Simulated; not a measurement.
All-electron atom: Ra34+ in [Kr] 4d10 4f8 (the NIST ground configuration).

Method: scalar-relativistic Kohn-Sham, PBE, spin-unpolarised, spherical densities, point nucleus; computed with a radial shooting solver on a logarithmic mesh with Libxc functionals.

Energy parts (eV):
| part | energy |
|---|---|
| total | -663119.73 |
| kinetic | 769630.09 |
| electron-nucleus | -1603666.55 |
| Hartree | 181490.54 |
| exchange-correlation | -10573.81 |

Orbitals (lengths in bohr, moments of r in powers of bohr; r(90%) holds 90 % of the orbital's charge):
| orbital | occ. | eigenvalue (eV) | r(90%) | <r^2> | <r^4> |
|---|---|---|---|---|---|
| 1s | 2 | -105446.8 | 0.0268 | 0.0002957 | 2.465e-07 |
| 2s | 2 | -20352.10 | 0.0953 | 0.004445 | 0.00003449 |
| 2p | 6 | -17328.44 | 0.0922 | 0.003894 | 0.00003020 |
| 3s | 2 | -5929.091 | 0.231 | 0.02834 | 0.001208 |
| 3p | 6 | -5078.627 | 0.240 | 0.02989 | 0.001393 |
| 3d | 10 | -4296.910 | 0.225 | 0.02476 | 0.001064 |
| 4s | 2 | -2266.097 | 0.475 | 0.1254 | 0.02220 |
| 4p | 6 | -1976.260 | 0.508 | 0.1416 | 0.02870 |
| 4d | 10 | -1674.096 | 0.528 | 0.1486 | 0.03291 |
| 4f | 8 | -1360.326 | 0.520 | 0.1355 | 0.03008 |
| 5s | 0 | -1157.249 | 0.860 | 0.4266 | 0.2445 |
| 5p | 0 | -1042.451 | 0.919 | 0.4855 | 0.3182 |

The highest occupied level is 4f at -1360.3 eV. The density falls to 0.001 e/bohr^3 at r = 1.09 bohr. Summed over all electrons, <r^2> = 4.187 bohr^2, which gives a Langevin (diamagnetic) susceptibility term of -3.32 x 10^-6 cm^3/mol. For comparison, the ionisation energy in NIST's Atomic Spectra Database is 1390 eV (theoretical). In exact Kohn-Sham theory the highest level is minus the ionisation energy, but local and semilocal functionals leave it too shallow, through self-interaction and a potential that decays too fast; potentials with the right tail come closer.

Beside tabulated values, note that spin-unpolarised runs miss the spin-polarisation part of the exchange energy of open shells, and scalar-relativistic runs lack spin-orbit coupling.

Time and hardware: the run behind this took 0.13 s (wall time) on one thread (processor not recorded).
